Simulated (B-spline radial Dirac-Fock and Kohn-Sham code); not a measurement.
Sg⁶⁺: photoemission with 4800 eV photons

System: the Sg⁶⁺ ion in the configuration [Rn] 5f14 (predicted ground configuration).

Level of theory: the independent-particle Dirac-Slater model, thresholds from Dirac-Fock; a radial finite-basis atomic code. The asymmetry parameter β is from the dipole term alone. Kinetic energies are from the vacuum level.

| subshell | electrons | binding (eV) | kinetic (eV) | σ (kb) | β |
| --- | --- | --- | --- | --- | --- |
| 4s | 2 | 2524.6 | 2275.4 | 6.13 | 1.30 |
| 4p1/2 | 2 | 2299.0 | 2501.0 | 6.93 | 1.44 |
| 4p3/2 | 4 | 1768.2 | 3031.8 | 24.0 | 1.38 |
| 4d3/2 | 4 | 1418.6 | 3381.4 | 29.1 | 1.22 |
| 4d5/2 | 6 | 1328.0 | 3472.0 | ? | ? |
| 4f5/2 | 6 | 867.0 | 3933.0 | 19.8 | 1.09 |
| 4f7/2 | 8 | 841.7 | 3958.3 | 24.1 | 1.06 |
| 5s | 2 | 681.0 | 4119.0 | 2.09 | 1.42 |
| 5p1/2 | 2 | 583.0 | 4217.0 | 2.32 | 1.64 |
| 5p3/2 | 4 | 441.0 | 4359.0 | 6.71 | 1.52 |
| 5d3/2 | 4 | 296.9 | 4503.1 | 6.58 | 1.36 |
| 5d5/2 | 6 | 275.9 | 4524.1 | 8.76 | 1.44 |
| 5f5/2 | 6 | 109.0 | 4691.0 | 2.99 | 1.12 |
| 5f7/2 | 8 | 105.3 | 4694.7 | 3.59 | 1.08 |
| 6s | 2 | 171.9 | 4628.1 | 0.492 | 1.44 |
| 6p1/2 | 2 | 136.7 | 4663.3 | 0.489 | 1.67 |
| 6p3/2 | 4 | 108.3 | 4691.7 | 1.26 | 1.55 |

**Question.** What are σ and β for 4d5/2?

**Answer.** σ = 39.6 kb, the largest of all subshells and 21 % of the total, and β = 1.36.

Run: 5.4 s of CPU time on 1 thread of Intel(R) Xeon(R) Platinum 8488C (shared host), peak memory 0.45 GiB.

Values without a named source are computed, but for edge energies of neutral atoms, which are taken from tables.
